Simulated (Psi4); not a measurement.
Input for Psi4:
```
memory 2 GB

molecule mol {
-1 1
N    -0.015975   -0.029622    1.383735
C     0.015575   -0.065828   -1.369900
C    -0.005210    1.105433    0.696126
C    -0.010546   -1.156626    0.663825
C     0.005112   -1.333806   -0.737724
C     0.010777    1.143034   -0.686948
H     0.038484    0.007509   -3.347421
H    -0.009722    2.025247    1.290711
H    -0.020172   -2.051509    1.305072
H     0.019166    2.105456   -1.205679
}

set {
  basis 6-31g
  reference uhf
  stability_analysis follow
  scf_type pk
}

energy('scf')
print_variables()
```

Problem. What does this run give for the total energy, number of basis functions, nuclear repulsion energy?

Solution. 
- total energy = -245.8094 Eh
- number of basis functions = 62
- nuclear repulsion energy = 193.8598 Eh

One C–H bond is stretched here to 1.8 times its length, and the energy is that of a broken-symmetry, spin-contaminated UHF singlet (⟨S²⟩ = 1.02 instead of 0). A gas-phase anion may not be bound at this level; its values then depend on the basis.
